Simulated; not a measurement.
Rn, configuration [Rn].

All-electron calculation, scalar-relativistic Kohn-Sham, Slater X-alpha with alpha = 0.637, spin-unpolarised, spherical densities, finite nucleus; Fermi nuclear charge, rms radius 5.6915 fm. Program: a radial shooting solver on a logarithmic mesh with Libxc functionals.

Energy parts (hartree):
part                   energy
total             -23508.2883
kinetic            26937.1376
electron-nucleus  -59002.0804
Hartree             8936.8042
exchange            -380.1497

Orbitals (lengths in bohr, moments of r in powers of bohr; r(max) is where P^2 peaks):
| orbital | occ. | eigenvalue (hartree) | r(max) | <1/r> | <r^4> |
|---|---|---|---|---|---|
| 1s | 2 | -3617.299 | 0.009137 | 109.1 | 2.792e-07 |
| 2s | 2 | -658.5113 | 0.05348 | 25.67 | 0.00003948 |
| 2p | 6 | -558.8121 | 0.04492 | 22.17 | 0.00003383 |
| 3s | 2 | -161.3582 | 0.1510 | 9.502 | 0.001406 |
| 3p | 6 | -133.1597 | 0.1521 | 8.497 | 0.001604 |
| 3d | 10 | -106.0193 | 0.1239 | 7.943 | 0.001232 |
| 4s | 2 | -38.33730 | 0.3378 | 4.119 | 0.02976 |
| 4p | 6 | -29.10221 | 0.3581 | 3.675 | 0.04040 |
| 4d | 10 | -18.93186 | 0.3626 | 3.313 | 0.05266 |
| 4f | 14 | -7.84099 | 0.3206 | 2.947 | 0.07262 |
| 5s | 2 | -7.31336 | 0.7199 | 1.792 | 0.6233 |
| 5p | 6 | -4.60910 | 0.8012 | 1.543 | 1.067 |
| 5d | 10 | -1.62529 | 0.9378 | 1.217 | 2.874 |
| 6s | 2 | -0.75276 | 1.647 | 0.6944 | 23.45 |
| 6p | 6 | -0.23678 | 2.071 | 0.5091 | 91.51 |

The highest occupied level is 6p at -6.443 eV. The density falls to 0.001 e/bohr^3 at r = 4.64 bohr. For comparison, the ionisation energy in NIST's Atomic Spectra Database is 10.749 eV (measured). In exact Kohn-Sham theory the highest level is minus the ionisation energy, but local and semilocal functionals leave it too shallow, through self-interaction and a potential that decays too fast; potentials with the right tail come closer. Summed over all electrons, <r^2> = 78.19 bohr^2, which gives a Langevin (diamagnetic) susceptibility term of -61.9 x 10^-6 cm^3/mol.

Beside tabulated values, note that scalar-relativistic runs lack spin-orbit coupling.

Timing: the calculation behind this took 0.18 s on one thread (processor not recorded).
